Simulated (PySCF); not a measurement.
A species of formula C6H15OP has this rotational fingerprint, computed with PBE0/pcSseg-1 in PySCF (dipole) on a GFN2-xTB geometry, gas phase:

- Rotational constants: A = 4217, B = 684.4, C = 637.0 MHz
- Dipole components: |μa| = 1.01 D, |μb| = 1.82 D, |μc| = 1.44 D
- Inertial defect: -64.87 u·Å²
- κ: -0.97

Question: Which structure is it? (One computed conformer of each.)
A. `[CH3:1][CH2:2][CH2:3][PH:4][CH2:5][CH2:6][CH2:7][OH:8]` with C1–C2–C3–P4 -176°, C2–C3–P4–C5 -77°, C3–P4–C5–C6 -151°, P4–C5–C6–C7 -54°, C5–C6–C7–O8 61°
B. `[CH3:1][CH2:2][CH2:3][PH:4](=[O:5])[CH2:6][CH2:7][CH3:8]` with C1–C2–C3–P4 62°, C2–C3–P4–O5 171°, C3–P4–C6–C7 166°, P4–C6–C7–C8 65°
C. `[CH3:1][CH2:2][CH2:3][P:4]([CH2:5][CH3:6])[CH2:7][OH:8]` with C1–C2–C3–P4 -176°, C2–C3–P4–C5 -84°, C3–P4–C5–C6 -176°, C3–P4–C7–O8 -69°, P4–C7–O8–H -60°

Answer: A. It is CCCPCCCO, a near-prolate asymmetric top, point group C1. The candidates at the same level (rigid rotor, commonest isotopes):

```json
{"SMILES": "CCCPCCCO", "A (MHz)": "4217", "B (MHz)": "684.4", "C (MHz)": "637.0", "μa (D)": "1.01", "μb (D)": "1.82", "μc (D)": "1.44", "Δ (u·Å²)": "-64.87", "point group": "C1", "rotor": "near-prolate asymmetric top"}
{"SMILES": "CCCP(CC)CO", "A (MHz)": "1849", "B (MHz)": "1028", "C (MHz)": "716.1", "μa (D)": "0.35", "μb (D)": "1.21", "μc (D)": "0.20", "Δ (u·Å²)": "-59.26", "point group": "C1", "rotor": "asymmetric top"}
{"SMILES": "CCC[PH](=O)CCC", "A (MHz)": "2523", "B (MHz)": "995.9", "C (MHz)": "843.9", "μa (D)": "2.05", "μb (D)": "3.46", "μc (D)": "0.63", "Δ (u·Å²)": "-108.90", "point group": "C1", "rotor": "asymmetric top"}
```

`CCC[PH](=O)CCC` has B 46 % too high; `CCCP(CC)CO` has A 56 % too low. No structure here is proved a minimum.

Time and hardware: 3 timed runs behind this (PBE0/pcSseg-1 NMR shielding; inputs of 23 atoms) took 42 to 76 s of wall time each, on one thread of AMD EPYC 9R45 or Intel Xeon Platinum 8259CL (where recorded). Some hosts were shared with other jobs.
